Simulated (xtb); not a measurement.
Here is a job for xtb.
```
$ xtb mol.xyz --gfn 2 --uhf 1 --grad --json

# file mol.xyz
12

C     -1.98606156     0.38777513    -0.02319402
C     -0.63409118     0.43769205     0.54985105
C      0.48260492    -0.15837745    -0.10825148
C      1.81371040    -0.02607270     0.60358398
O      0.37954257    -0.74434792    -1.18547737
H     -1.96593829    -0.14902495    -0.96898695
H     -2.37617628     1.39690193    -0.18006052
H     -2.67898810    -0.10345583     0.66504900
H     -0.48396581     0.93925237     1.49408330
H      1.75744172    -0.48877297     1.58687357
H      2.59133250    -0.51130391     0.02076336
H      2.06297815     1.02508457     0.73416001
```

Q: Give the total energy at the level xtb 6.7.1 with GFN2-xTB.

A: -16.124822 Ha

Q: What is the computed partial charges in atom order (GFN2-xTB)?

A: C1 -0.10, C2 -0.04, C3 0.22, C4 -0.14, O5 -0.39, H6 0.08, H7 0.08, H8 0.08, H9 0.05, H10 0.05, H11 0.06, H12 0.05

Q: What is the computed dipole moment (GFN2-xTB)?

A: 3.76 D
